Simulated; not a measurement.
Reactions of `O[SiH2][TeH]`.

Program: an electronic-structure code. Geometries: PBE0-D4/def2-TZVP. ΔE: electronic, gas phase. CBS: MP2 limit from def2 TZ/QZ plus the TZ coupled-cluster correction, frozen cores. This one scheme is used for every species. DFT in def2-TZVPP. def2 core potentials past Kr. For Ge, I, Se, Te outer-core shells are correlated without core-valence functions, which leaves a few kJ/mol of doubt a bond. Scalar relativity is left out up to krypton. Each species was taken in one conformer, which may not be the lowest.

```
                                                          reaction  r2SCAN-D4 (kcal/mol)  ωB97X-V (kcal/mol)  CCSD(T)/CBS(def2) (kcal/mol)
              `O[SiH2][TeH]` + `N[SiH3]` → `O[SiH2]N[SiH3]` + H₂Te                  -2.5                -3.7                          -3.1
                   `O[SiH2][TeH]` + `C=N` → `C=N[SiH2][TeH]` + H₂O                  10.6                11.2                          10.0
                        `O[SiH2][TeH]` + `BN` → `BN[SiH2]O` + H₂Te                   2.5                 0.9                           1.5
      `O[SiH2][TeH]` + `CN[SiH2]Cl` → `CN([SiH2]O)[SiH2]Cl` + H₂Te                   0.1                -1.1                          -0.5
                   `O[SiH2][TeH]` + `CCI` → `CC[SiH2][TeH]` + `OI`                  48.3                47.2                          48.8
                                  `O[SiH2][TeH]` → `O[SiH]` + H₂Te                  63.1                60.4                          59.7
                      `O[SiH2][TeH]` + `NBO` → `OBN[SiH2]O` + H₂Te                   2.7                 1.5                           2.1
                  `O[SiH2][TeH]` + H₂Se → `[SeH][SiH2][TeH]` + H₂O                   7.2                 7.7                           5.6
`O[SiH2][TeH]` + `C=[CH][GeH3]` → `C=[C]([GeH3])[TeH]` + `O[SiH3]`                  22.6                22.1                          20.9
`O[SiH2][TeH]` + `N[SiH2][AlH2]` → `N[SiH2][AlH][TeH]` + `O[SiH3]`                 -15.3               -13.9                         -15.3
```

Largest T1 diagnostic: 0.016, for `O[SiH]`.

Wall-clock times of runs on species here (3 to 14 atoms): PBE0-D4/def2-TZVPP single point (24 runs), 0.2 to 4.4 s each on 2 to 4 threads, plus one NVIDIA H100 GPU for one of the runs; wB97X-V/def2-TZVPP single point (24 runs), 0.5 to 11 s each on 2 to 4 threads, plus one NVIDIA H100 GPU for one of the runs; PBE0-D4/def2-TZVP relaxation (24 runs), 0.8 s to 1.8 min each on 2 to 4 threads, plus one NVIDIA H100 GPU for one of the runs; PBE0-D4/def2-TZVP vibrational analysis (18 runs), 0.8 s to 2.5 min each on 2 to 4 threads. They ran on various AMD EPYC, Arm Neoverse and Intel Xeon processors (where recorded). Some hosts and some GPUs were shared, and the program was a development build.
